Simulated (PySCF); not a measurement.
C2H6BF3O, charge +1, doublet, at the geometry of the source list (a state made from the parent by changing its charge; the spin is typed, not shown lowest). Base run: DF-B3LYP/def2-SV(P) (PySCF).

Input for PySCF:
```python
from pyscf import gto, scf, dft

mol = gto.M(
    atom='''
B    -0.84490000   -0.56930000    1.19510000
F    -0.12640000    0.22900000    2.01150000
F    -0.59430000   -1.87640000    1.32960000
F    -2.13210000   -0.22540000    1.07980000
C     1.11390000   -0.68050000   -0.54940000
O    -0.21590000   -0.20410000   -0.36920000
C    -0.34680000    1.18180000   -0.66980000
H     1.80810000   -0.16810000    0.12210000
H     1.10740000   -1.74470000   -0.32300000
H     1.40880000   -0.52090000   -1.58830000
H    -0.10490000    1.34040000   -1.72240000
H     0.31000000    1.78400000   -0.03640000
H    -1.38290000    1.45430000   -0.47960000
''',
    basis='def2-sv(p)',
    charge=1,
    spin=1,
    verbose=4,
)

mf = dft.UKS(mol)
mf.xc = 'b3lyp'
mf = mf.density_fit(auxbasis='def2-universal-jkfit')
mf.kernel()
```

Each row names what was changed in the base input (with any setting that the change needs).

```csv
change,ΔE vs base (µEh),SCF cycles,<S^2>,outcome
base,0.0,19,0.754,converged
init_guess = atom,0.0,20,0.754,converged
init_guess = huckel,1241,40,0.754,another SCF solution
level_shift = 0.3 (with mf.max_cycle = 100),-,-,-,cut at the time limit
init_guess = vsap,0.0,21,0.754,converged
diis_space = 12,0.0,18,0.754,converged
solver = newton; init_guess = 1e,-,-,-,cut at the time limit
conv_tol = 1e-4,102,11,0.754,converged
level_shift = 1.0 (with mf.max_cycle = 100),-,100,-,not converged
```

A guess, shift, damping, solver or small numerical setting can't move a converged solution much, so rows marked as another SCF solution ended in a different state.

Open shells are given as the SCF converged; they aren't shown to be the lowest states, and a large step between rows can be another state.
